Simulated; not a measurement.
Reactions of CH3NOS, SMILES `N=C(O)S`.

Gas-phase electronic energies from the program, PBE0-D4/def2-TZVP geometries. CCSD(T)/CBS adds triple-zeta CCSD(T) − MP2 to the extrapolated MP2 energy (def2 sets, frozen cores). This one scheme is used for every species. DFT in def2-TZVPP. Each species was taken in one conformer, which may not be the lowest.

```json
{"reaction": "`N=C(O)S` + NH₃ → `N=C(N)S` + H₂O", "r2SCAN-D4 (eV)": "-0.04", "HF/CBS(def2) (eV)": "-0.02", "PBE0-D4 (eV)": "-0.08"}
{"reaction": "`N=C(O)S` + HCl → `N=C(O)Cl` + H₂S", "r2SCAN-D4 (eV)": "0.14", "HF/CBS(def2) (eV)": "0.13", "PBE0-D4 (eV)": "0.15"}
{"reaction": "`N=C(O)S` + `N[SiH2]F` → `N=C(S)N[SiH2]F` + H₂O", "r2SCAN-D4 (eV)": "-0.01", "HF/CBS(def2) (eV)": "0.08", "PBE0-D4 (eV)": "-0.04"}
{"reaction": "`N=C(O)S` + `C=N` → `C=NC(=N)O` + H₂S", "r2SCAN-D4 (eV)": "-0.18", "HF/CBS(def2) (eV)": "-0.31", "PBE0-D4 (eV)": "-0.20"}
```

**Question.** Give the CCSD(T)/CBS values in the same order. (Estimate.)

**Answer.** The calculation gave: -0.10, 0.17, -0.10, -0.19 eV.

Largest T1 diagnostic: 0.015, for `C=NC(=N)O`.

Wall times of runs on species here (2 to 11 atoms): PBE0-D4/def2-TZVPP single point (11 runs), 0.2 to 3.3 s each; PBE0-D4/def2-TZVP vibrational analysis (10 runs), 0.8 s to 2.4 min each. They ran on 2 to 4 threads of various AMD EPYC, Arm Neoverse and Intel Xeon processors (where recorded). Some hosts were shared with other jobs. The program was a development build.
